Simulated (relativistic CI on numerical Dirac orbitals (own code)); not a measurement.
## Radial parameters of No LXIII

Calculated at this level of theory: Dirac-Coulomb-Breit CI, orbitals from a KLI potential per configuration, a model potential for QED, unscaled Slater integrals (own radial code, finite nucleus).

Slater integrals F^k, G^k are unscaled and averaged over j, outside the closed core [Ar] 3d10; ζ comes from projecting the Hamiltonian with its Breit term on Σ l·s of the shell.

- 4s2.4p6.4d4: F^2(4d,4d) = 372990, F^4(4d,4d) = 254140, ζ(4d) = 319670 cm⁻¹; <r>(4d) = 0.266, <r^2>(4d) = 0.08114 (bohr units).
- 4s2.4p6.4d3.4f: F^2(4d,4d) = 372800, F^4(4d,4d) = 254010, ζ(4d) = 319380, F^2(4d,4f) = 378020, F^4(4d,4f) = 244470, G^1(4d,4f) = 359730, G^3(4d,4f) = 256240, G^5(4d,4f) = 190810, ζ(4f) = 70078 cm⁻¹; <r>(4d) = 0.2662, <r^2>(4d) = 0.08124, <r>(4f) = 0.2429, <r^2>(4f) = 0.06643 (bohr units).
- 4s2.4p5.4d5: ζ(4p) = 2.801e+06, F^2(4d,4d) = 372940, F^4(4d,4d) = 254100, F^2(4p,4d) = 371960, G^1(4p,4d) = 455400, G^3(4p,4d) = 292180, ζ(4d) = 318980 cm⁻¹; <r>(4p) = 0.265, <r^2>(4p) = 0.08004, <r>(4d) = 0.2661, <r^2>(4d) = 0.08115 (bohr units).

Give the Racah parameters of the d shell in 4s2.4p6.4d4.

B = F²/49 − 5F⁴/441 = 4731 cm⁻¹ and C = 35F⁴/441 = 20170 cm⁻¹.

Averages of the first 10 configurations, taken without configuration mixing, which lowers the lowest level and can move excited configurations by several eV; other configurations of the list can lie among them:

```
    Configuration  Parity  States  Average energy above the lowest level (eV)
      4s2.4p6.4d4    even     210                                       242.4
   4s2.4p6.4d3.4f     odd    1680                                       624.4
      4s2.4p5.4d5     odd    1512                                       762.1
       4s.4p6.4d5    even     504                                      1314.2
    4s.4p6.4d4.4f     odd    5880                                      1692.6
4s2.4p6.4d2.4f.5s     odd    1260                                      1794.1
   4s2.4p6.4d3.5s    even     240                                      1413.1
   4s2.4p6.4d3.5p     odd     720                                      1658.3
   4s2.4p6.4d3.5d    even    1200                                      1899.0
4s2.4p6.4d2.5s.5p     odd     540                                      2837.5
```

The run behind this took 1.5 s (wall time) on one thread of Arm Neoverse V2. The host was shared, so the time is rough.
